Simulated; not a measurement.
A set of 12 reactions (atomization), with CCSD(T)/CBS values in kJ/mol:

```json
{"reaction": "`C=[CH][GeH2][OH]` → 2 C• + Ge• + 6 H• + O•", "ΔE": "3638.2"}
{"reaction": "`CN[SiH](C)F` → 2 C• + F• + 8 H• + N• + Si•", "ΔE": "4917.7"}
{"reaction": "`N=C[S][SnH3]` → C• + 5 H• + N• + S• + Sn•", "ΔE": "2792.8"}
{"reaction": "`C1[O][GeH2][S]1` → C• + Ge• + 4 H• + O• + S•", "ΔE": "2689.2"}
{"reaction": "`[F][In-]1([F])[SH+][In-]([F])([F])[SH+]1` → 4 F• + 2 H• + 2 In• + 2 S•", "ΔE": "3112.2"}
{"reaction": "`COCC(=N)O` → 3 C• + 7 H• + N• + 2 O•", "ΔE": "5180.6"}
{"reaction": "`OCN[SiH2]S` → C• + 7 H• + N• + O• + S• + Si•", "ΔE": "4167.0"}
{"reaction": "`[SiH3]BCS[SiH3]` → B• + C• + 9 H• + S• + 2 Si•", "ΔE": "4494.6"}
{"reaction": "`C=COCCCC` → 6 C• + 12 H• + O•", "ΔE": "7690.3"}
{"reaction": "`CC(C)CF` → 4 C• + F• + 9 H•", "ΔE": "5483.9"}
{"reaction": "`[SH][Sn]([SH])[SH]`• → 3 H• + 3 S• + Sn•", "ΔE": "1862.5"}
{"reaction": "`[CH3][Al]1[CH2][SnH2]1` → Al• + 2 C• + 7 H• + Sn•", "ΔE": "3474.3"}
```

Isolated molecules relaxed with PBE0-D4/def2-TZVP; ΔE leaves out vibrations. CBS: MP2 limit from def2 TZ/QZ plus the TZ coupled-cluster correction, frozen cores. This one scheme is used for every species, atoms too. DFT in def2-TZVPP. B3LYP here is the variant with VWN-RPA as its local correlation; programs differ in this. No spin–orbit coupling; open shells (•) take unrestricted orbitals. Spin–orbit coupling would lower the free atoms: a little for Al, B, C, F, O, S, Si; clearly for Ge; strongly for In, Sn. def2 core potentials past Kr. Bonds to Ge, In, Sn are less sure, by a few kJ/mol each and by 10 to 20 or more in all where they break to atoms, as the def2 sets lack core-valence functions. Scalar relativity is left out up to krypton. Each species was taken in one conformer, which may not be the lowest.

Question: Give the mean, mean absolute and largest difference (level minus CCSD(T)/CBS, kJ/mol) for: PBE-D4, r2SCAN-D4, PBE0-D4, B3LYP-D4, ωB97M-V, B2PLYP, PBE, HF/def2-TZVPP, MP2/def2-TZVPP, CCSD(T)/def2-TZVPP, HF/def2-QZVPP, MP2/def2-QZVPP, MP2/CBS(def2), CCSD/CBS(def2). (Best estimate.)

Answer: The calculation gave: 
| level | mean | mean absolute | largest |
| --- | --- | --- | --- |
| PBE-D4 | 66.9 | 66.9 | 179.4 |
| r2SCAN-D4 | 1.9 | 14.0 | -31.6 |
| PBE0-D4 | -8.4 | 28.6 | -107.0 |
| B3LYP-D4 | -19.1 | 24.7 | -135.0 |
| ωB97M-V | 2.7 | 17.3 | -45.7 |
| B2PLYP | -63.9 | 63.9 | -140.8 |
| PBE | 41.3 | 49.7 | 155.3 |
| HF/def2-TZVPP | -1172.0 | 1172.0 | -1967.7 |
| MP2/def2-TZVPP | -61.9 | 61.9 | -107.5 |
| CCSD(T)/def2-TZVPP | -113.7 | 113.7 | -167.8 |
| HF/def2-QZVPP | -1165.9 | 1165.9 | -1961.3 |
| MP2/def2-QZVPP | 5.5 | 27.5 | 69.9 |
| MP2/CBS(def2) | 51.8 | 51.8 | 127.3 |
| CCSD/CBS(def2) | -65.5 | 65.5 | -103.6 |

The largest T1 diagnostic in the set is 0.018, for Al• (customary mark 0.045).

CCSD(T)/CBS is a level of theory with its own doubt, and the functionals carry their triple-zeta basis error, so these figures describe this set and don't rank the functionals.

Wall times of runs on species here (7 to 19 atoms): PBE-D4/def2-TZVPP single point (12 runs), 1.4 to 11 s each on 2 to 4 threads, plus one NVIDIA H100 GPU for 2 of the runs; r2SCAN-D4/def2-TZVPP single point (12 runs), 2.5 to 16 s each on 2 to 4 threads, plus one NVIDIA H100 GPU for 2 of the runs; B97M-V/def2-TZVPP single point (5 runs), 4.2 to 12 s each on 3 to 4 threads, plus one NVIDIA H100 GPU for one of the runs; wB97M-V/def2-TZVPP single point (12 runs), 6 to 32 s each on 2 to 4 threads, plus one NVIDIA H100 GPU for 2 of the runs; PBE0-D4/def2-TZVP relaxation (12 runs), 14 s to 2.1 min each on 2 to 4 threads, plus one NVIDIA H100 GPU for 3 of the runs; PBE0-D4/def2-TZVP vibrational analysis (5 runs), 80 s to 4 min each on 3 to 4 threads, plus one NVIDIA H100 GPU for one of the runs. They ran on various AMD EPYC, Arm Neoverse and Intel Xeon processors (where recorded). Some hosts and some GPUs were shared with other jobs. The program was a development build.
